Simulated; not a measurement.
Telling isomers of CH5AlO3 apart by their spectra

These gas-phase data were calculated for one isomer of CH5AlO3 at PBE0-D4/def2-SVP (harmonic, unscaled wavenumbers; equilibrium rotational constants with average atomic masses):

| Quantity | Value |
| --- | --- |
| rotational constants | 6.262, 2.624, 1.893 GHz |
| all wavenumbers above 1500 cm⁻¹ | 4013, 4008, 3863, 3080, 2973 |

Candidates:

(1) `C[O][Al]([OH])[OH]`, a singlet
(2) `O[CH2][Al]([OH])[OH]`, a singlet

Problem. Assign the data to one candidate and say why.

Solution. Candidate (2). 2 modes lie between 2750 and 3290 cm⁻¹, one for each C–H bond, while (1) has 3.

The same quantities for all candidates:

```
     rotational constants (GHz)   wavenumbers above 1500 cm⁻¹  E above the lowest, PBE0-D4/def2-SVP (kcal/mol)
(1)         6.285, 2.733, 1.928  3992, 3988, 3090, 3088, 3005                                              0.0
(2)         6.262, 2.624, 1.893  4013, 4008, 3863, 3080, 2973                                             34.7
```

Each candidate is one conformer. Programs: an electronic-structure code.

Time and hardware: 4 timed runs behind this (inputs of 10 atoms) needed 13 to 80 s of wall time each, on 2 threads of Arm Neoverse V2. Launch command: `dft run input.yaml --threads 2 --pin off --max-ram 5220MiB --events-out events.jsonl --progress --plain --runs-dir runs`. The hosts were shared with other jobs. The program was a development build.
